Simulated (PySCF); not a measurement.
Telling isomers of C8H10FP apart by NMR

PySCF 2.14.0 with density-fitted response routines calculation with GIAO PBE0/pcSseg-1 shieldings and GFN2-xTB structure; one conformer, no relativistic terms, no solvent, fast rotation and ring inversion assumed for equivalent nuclei.

Scale: TMS for 1H (σref 31.72) and 13C (σref 186.93) (reference shieldings calculated alike). Splittings of carbon signals by F and P are missing where no couplings were computed. Where no couplings were computed, multiplicities follow the n + 1 count of equivalent neighbours, and m marks all less simple cases (inequivalent or close neighbours, rings, F or P nearby). Shifts are as computed. Against solution values, carbons near 30 ppm lie about +3 ppm off and those near 130 ppm about +5 ppm. Of 1211 compounds with measured shifts, 218 miss one by over three times the rms of a fit or turn the order of signals round; such compounds aren't used in these exercises.

(1) Tabulate the signals of `CP(C)c1ccccc1F`, `CC(C)c1cccc(F)p1` and their relative energies.

(2) What is the quickest way to tell CP(C)c1ccccc1F from CC(C)c1cccc(F)p1?

## Answers

(1) 
| SMILES | carbon types | δC | δH | E rel. (kcal/mol) |
| --- | --- | --- | --- | --- |
| CP(C)c1ccccc1F | 2×C 4×CH 2×CH3 | 173.4, 139.7, 134.5, 133.6, 129.4, 119.9, 16.5 | 7.55 (m, 1H), 7.41 (m, 1H), 7.41 (m, 1H), 7.27 (m, 1H), 1.31 (m, 6H) | 0.0 |
| CC(C)c1cccc(F)p1 | 2×C 4×CH 2×CH3 | 211.9, 198.6, 137.6, 133.7, 125.3, 45.5, 32.8 | 7.71 (m, 1H), 7.70 (m, 1H), 7.61 (m, 1H), 2.91 (m, 1H), 1.56 (d, 6H) | 10.1 |

Energies are electronic energies at PBE0/pcSseg-1 on these geometries, without zero-point or thermal terms, each for the one conformer computed, which needn't be the lowest.

(2) Both give the same number of carbon signals, with the same numbers of each carbon type, so the positions decide. The first has a substituted aromatic carbon (C) at 139.7 ppm, the second an sp3 CH on an aromatic ring at 45.5 ppm. Their most deshielded carbons lie at 173.4 and 211.9 ppm.

Of two timed runs behind this (PBE0/pcSseg-1 NMR shielding; inputs of 20 atoms), the shorter needed 38 s of wall time and the longer 2.4 min, on one thread of Arm Neoverse V2 (where recorded). Some hosts were shared with other jobs.
